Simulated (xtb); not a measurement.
C4H12GaN2, charge +1, singlet, from a rough starting geometry (GFN-xTB shapes and energies of metal compounds can be far from the true ones); GFN2-xTB (xtb).

Here is a job for xtb.
```
$ xtb mol.xyz --gfn 2 --chrg 1 --opt vtight --json

# file mol.xyz
19

Ga     0.31196338     0.04436751     0.02418384
N     -0.55550143     1.91998778     0.23333701
C     -0.74800267     2.62688669    -1.00004720
C     -0.05576708     2.66546301     1.25955766
H     -1.50415885     3.36123375    -0.90630327
H      0.16959181     3.14931224    -1.37389839
H     -1.10635037     1.91136454    -1.74060804
H      0.85974585     3.23594492     0.97728829
H     -0.74149118     3.46550951     1.55669330
H      0.15344936     2.12279281     2.10254736
N      0.08136175    -1.93844786    -0.42105284
C     -0.56466102    -2.78143697     0.68490037
C      1.28939017    -2.52541148    -0.92496432
H     -0.93801335    -3.66977695     0.18042463
H      0.14295401    -3.06934495     1.44209806
H     -1.47035823    -2.21581881     1.03864411
H      2.04415224    -2.91254388    -0.15845599
H      0.99855331    -3.54253121    -1.48037106
H      1.68066556    -1.92410058    -1.62919244
```

Output, abridged:

```
   ID    Z sym.   atoms
    1   31 Ga     1
    2    7 N      2, 11
    3    6 C      3, 4, 12, 13
    4    1 H      5-10, 14-19

           -------------------------------------------------
          |                Calculation Setup                |
           -------------------------------------------------

           -------------------------------------------------
          |                 G F N 2 - x T B                 |
           -------------------------------------------------

          ...................................................
          :                      SETUP                      :
          :.................................................:
          :  # basis functions                  46          :
          :  # atomic orbitals                  45          :
          :  # shells                           27          :
          :  # electrons                        40          :
          :  max. iterations                   250          :
          :  Hamiltonian                  GFN2-xTB          :
          :  restarted?                      false          :
          :  GBSA solvation                  false          :
          :  PC potential                    false          :
          :  electronic temp.          300.0000000     K    :
          :  accuracy                    1.0000000          :
          :  -> integral cutoff          0.2500000E+02      :
          :  -> integral neglect         0.1000000E-07      :
          :  -> SCF convergence          0.1000000E-05 Eh   :
          :  -> wf. convergence          0.1000000E-03 e    :
          :  Broyden damping             0.4000000          :
          :  net charge                          1          :
          :  unpaired electrons                  0          :
          ...................................................

 iter      E             dE          RMSdq      gap      omega  full diag
   1    -21.4682306 -0.214682E+02  0.845E+00    0.75       0.0  T
   2    -21.3677616  0.100469E+00  0.500E+00    1.08       1.0  T
   3    -20.9742104  0.393551E+00  0.542E+00    1.59       1.0  T
   4    -21.3621694 -0.387959E+00  0.325E+00    0.99       1.0  T
   5    -21.5125541 -0.150385E+00  0.315E+00    0.84       1.0  T
   6    -21.4954160  0.171381E-01  0.254E+00    0.82       1.0  T
   7    -21.5203298 -0.249138E-01  0.130E+00    0.80       1.0  T
   8    -21.5276010 -0.727124E-02  0.229E-01    0.74       1.0  T
   9    -21.5284809 -0.879899E-03  0.147E-01    0.74       1.0  T
  10    -21.5285230 -0.421265E-04  0.520E-02    0.73       1.0  T
  11    -21.5285401 -0.170418E-04  0.310E-02    0.73       1.0  T
  12    -21.5285415 -0.144055E-05  0.852E-03    0.73       2.7  T
  13    -21.5285414  0.122631E-06  0.373E-03    0.73       6.2  T
  14    -21.5285416 -0.253995E-06  0.113E-03    0.73      20.3  T
  15    -21.5285417 -0.174652E-07  0.470E-04    0.73      48.8  T
  16    -21.5285417  0.565326E-09  0.211E-04    0.73     108.8  T

   *** convergence criteria satisfied after 16 iterations ***

         :::::::::::::::::::::::::::::::::::::::::::::::::::::
         ::                     SUMMARY                     ::
         :::::::::::::::::::::::::::::::::::::::::::::::::::::
         :: total energy             -21.263433601892 Eh    ::
         :: gradient norm              0.177030190639 Eh/a0 ::
         :: HOMO-LUMO gap              0.727658039838 eV    ::
         ::.................................................::
         :: SCC energy               -21.528505358737 Eh    ::
         :: -> isotropic ES            0.082702899795 Eh    ::
         :: -> anisotropic ES         -0.006434524348 Eh    ::
         :: -> anisotropic XC          0.018222697951 Eh    ::
         :: -> dispersion             -0.009759136737 Eh    ::
         :: repulsion energy           0.265071756844 Eh    ::
         :: add. restraining           0.000000000000 Eh    ::
[...]
 * total energy  :   -21.2893325 Eh     change       -0.1165823E-05 Eh
 * total energy  :   -21.2893337 Eh     change       -0.1180399E-05 Eh
 * total energy  :   -21.2893348 Eh     change       -0.1063801E-05 Eh
 * total energy  :   -21.2893360 Eh     change       -0.1222492E-05 Eh
 * total energy  :   -21.2893378 Eh     change       -0.1831168E-05 Eh
 * total energy  :   -21.2893403 Eh     change       -0.2507228E-05 Eh
 * total energy  :   -21.2893425 Eh     change       -0.2171479E-05 Eh
 * total energy  :   -21.2893437 Eh     change       -0.1206571E-05 Eh
 * total energy  :   -21.2893444 Eh     change       -0.7385105E-06 Eh
 * total energy  :   -21.2893450 Eh     change       -0.5527874E-06 Eh
 * total energy  :   -21.2893456 Eh     change       -0.5609760E-06 Eh
 * total energy  :   -21.2893456 Eh     change       -0.4406775E-08 Eh
   *** GEOMETRY OPTIMIZATION CONVERGED AFTER 44 ITERATIONS ***
         :: total energy             -21.289345564746 Eh    ::
[...]
             Fermi-level           -0.5096042 Eh          -13.8670 eV

     #   Z          covCN         q      C6AA      α(0)
     1  31 Ga       1.632     0.362   213.253    32.990
     2   7 N        2.589    -0.132    23.876     7.257
     3   6 C        3.718    -0.058    21.743     6.661
     4   6 C        3.719    -0.060    21.770     6.664
     5   1 H        0.924     0.114     1.664     2.017
     6   1 H        0.924     0.085     1.933     2.174
     7   1 H        0.924     0.082     1.954     2.186
     8   1 H        0.924     0.088     1.898     2.154
     9   1 H        0.924     0.113     1.667     2.019
    10   1 H        0.924     0.086     1.917     2.165
    11   7 N        2.589    -0.132    23.877     7.257
    12   6 C        3.718    -0.058    21.743     6.661
    13   6 C        3.720    -0.060    21.769     6.664
    14   1 H        0.924     0.114     1.664     2.017
    15   1 H        0.923     0.085     1.931     2.173
    16   1 H        0.924     0.083     1.953     2.186
    17   1 H        0.924     0.088     1.898     2.154
    18   1 H        0.924     0.113     1.667     2.019
    19   1 H        0.924     0.086     1.921     2.167

 Mol. C6AA /au·bohr⁶  :       3425.787522
 Mol. C8AA /au·bohr⁸  :     123567.067669
 Mol. α(0) /au        :         99.587095

Wiberg/Mayer (AO) data.
largest (>0.10) Wiberg bond orders for each atom

 ---------------------------------------------------------------------------
     #   Z sym  total        # sym  WBO       # sym  WBO       # sym  WBO
 ---------------------------------------------------------------------------
     1  31 Ga   2.200 --    11 N    0.830     2 N    0.830
     2   7 N    3.299 --     3 C    1.049     4 C    1.048     1 Ga   0.830
                            11 N    0.300
     3   6 C    3.969 --     2 N    1.049     7 H    0.954     6 H    0.941
                             5 H    0.921
     4   6 C    3.969 --     2 N    1.048    10 H    0.951     8 H    0.939
                             9 H    0.922
     5   1 H    0.948 --     3 C    0.921
     6   1 H    0.988 --     3 C    0.941
     7   1 H    0.993 --     3 C    0.954
     8   1 H    0.976 --     4 C    0.939
     9   1 H    0.949 --     4 C    0.922
    10   1 H    0.992 --     4 C    0.951
    11   7 N    3.299 --    12 C    1.049    13 C    1.048     1 Ga   0.830
                             2 N    0.300
    12   6 C    3.969 --    11 N    1.049    16 H    0.954    15 H    0.941
                            14 H    0.920
    13   6 C    3.969 --    11 N    1.048    19 H    0.951    17 H    0.939
                            18 H    0.922
    14   1 H    0.948 --    12 C    0.920
    15   1 H    0.988 --    12 C    0.941
    16   1 H    0.993 --    12 C    0.954
    17   1 H    0.976 --    13 C    0.939
    18   1 H    0.950 --    13 C    0.922
    19   1 H    0.992 --    13 C    0.951
 ---------------------------------------------------------------------------

Topologies differ in total number of bonds
Writing topology from bond orders to xtbtopo.mol

molecular dipole:
                 x           y           z       tot (Debye)
 q only:        0.320       0.030       0.077
   full:        0.692       0.073       0.178       1.825
molecular quadrupole (traceless):
                xx          xy          yy          xz          yz          zz
 q only:      -12.644      -4.676      21.350      -1.529       1.832      -8.706
  q+dip:      -13.195      -4.923      24.001      -1.018       1.328     -10.806
   full:      -11.890      -4.142      20.442      -1.182       0.630      -8.552

optimized geometry written to: xtbopt.xyz

           -------------------------------------------------
          | TOTAL ENERGY              -21.289345564746 Eh   |
          | GRADIENT NORM               0.000050795843 Eh/α |
          | HOMO-LUMO GAP               0.767532150001 eV   |
           -------------------------------------------------

normal termination of xtb
```
